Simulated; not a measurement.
All-electron atom: Pa XVIII in [Xe] 4f14 5d6.

Method: scalar-relativistic Kohn-Sham, SCAN, spin-polarised, spherical densities, finite nucleus; open shells are filled with parallel spins first (spin-orbit coupling, left out, can overturn this in heavy ions); meta-GGA in the generalised Kohn-Sham scheme; Fermi nuclear charge, rms radius 5.6995 fm; computed with a radial shooting solver on a logarithmic mesh with Libxc functionals.

Energy parts (hartree):
| part | energy |
|---|---|
| total | -27102.6547 |
| kinetic | 31709.7717 |
| electron-nucleus | -67559.8720 |
| Hartree | 9199.4408 |
| exchange-correlation | -451.9952 |

Orbitals (lengths in bohr, moments of r in powers of bohr):
| orbital | occ. | eigenvalue (hartree) | <r> |
|---|---|---|---|
| 1s up | 1 | -4165.400 | 0.01388 |
| 1s down | 1 | -4165.398 | 0.01388 |
| 2s up | 1 | -786.8622 | 0.05824 |
| 2s down | 1 | -786.8372 | 0.05824 |
| 2p up | 3 | -658.3914 | 0.05411 |
| 2p down | 3 | -658.3653 | 0.05411 |
| 3s up | 1 | -207.4821 | 0.1501 |
| 3s down | 1 | -207.4698 | 0.1501 |
| 3p up | 3 | -171.5516 | 0.1542 |
| 3p down | 3 | -171.5359 | 0.1541 |
| 3d up | 5 | -139.7069 | 0.1403 |
| 3d down | 5 | -139.6807 | 0.1403 |
| 4s up | 1 | -61.60636 | 0.3252 |
| 4s down | 1 | -61.56235 | 0.3253 |
| 4p up | 3 | -49.78823 | 0.3494 |
| 4p down | 3 | -49.74911 | 0.3493 |
| 4d up | 5 | -37.64698 | 0.3627 |
| 4d down | 5 | -37.59987 | 0.3624 |
| 4f up | 7 | -24.77003 | 0.3592 |
| 4f down | 7 | -24.71754 | 0.3585 |
| 5s up | 1 | -22.38919 | 0.6689 |
| 5s down | 1 | -22.15282 | 0.6665 |
| 5p up | 3 | -18.60309 | 0.7378 |
| 5p down | 3 | -18.34448 | 0.7360 |
| 5d up | 5 | -14.38787 | 0.8250 |
| 5d down | 1 | -14.12846 | 0.8252 |

The highest occupied level is 5d down at -384.46 eV. Spin moment in Bohr magnetons: 4. The electron density at the nucleus is 6.294e+06 e/bohr^3 (large components only).

The calculation behind this needed 0.21 s of wall time on one thread (processor not recorded).
